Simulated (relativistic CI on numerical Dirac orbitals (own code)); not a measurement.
## One change at a time: Fm88+

Base calculation: Dirac-Coulomb-Breit CI, orbitals from a KLI potential per configuration, a model potential for QED, unscaled Slater integrals.

CI space (outside the closed core [Ne]): 3s2, 3s 3p, 3p2, 3s 3d, 3d2, 3p 3d, 3p 4s, 3s 4s, 3d 4s, 3s 4p, 3s 4d, 3s 4f, 3s 5s, 3s 5p, 4s2, 3s 5d, 3s 5f, 3s 5g, 3s 6s, 3s 6p, 3s 6d. Levels of other configurations are missing.

Variants: (1) non-relativistic limit; (2) only the first 3 configurations. Shifts of the energy above 3s2 1S_0, in eV, for the lowest level and the first level of each name with at least 55 % of one term (blank where a level changes its place among those of its configuration and J or its character, or is not in the variant):

```tsv
Level	Base	Δ(1)	Δ(2)
3s2 1S_0	0.00	0.00	0.00
3s 3p 3P°_0	233.93	-73.44	+0.11
3s 3p 3P°_1	258.87	-98.38	+0.83
3p2 3P_0	552.39	-183.80	+0.52
3s 3p 3P°_2	1874.25	-1713.76	+0.07
3s 3p 1P°_1	1929.19	-1703.21	+2.30
3p2 3P_1	2169.54	-1800.94	+0.11
3s 3d 3D_1	2186.71	-1741.55	
3p 3d 3F°_2	2435.29	-1817.95	
3s 3d 3D_3	2517.18	-2072.02	
3s 3d 1D_2	2541.95	-2051.18	
3p2 3P_2	3819.25	-3450.66	-0.36
3p2 1S_0	3848.84	-3423.86	+3.04
3p 3d 3P°_1	4113.66	-3467.19
```

At this charge energies of transitions that change n are usually good to better than 1 %, and those within a shell (Δn = 0) to a few per cent.

Ionisation energy from the two ground configurations alone: base 14839.6 eV. The NIST ASD value (theoretical) is 14800 eV.

LS names give the leading component of a level, which can be under half, so a name can repeat, a term be missing and a line seem to break the LS rules.

Time and hardware: 3 timed runs behind this needed 0.11 to 1.9 s of wall time each, on one thread (processor not recorded).
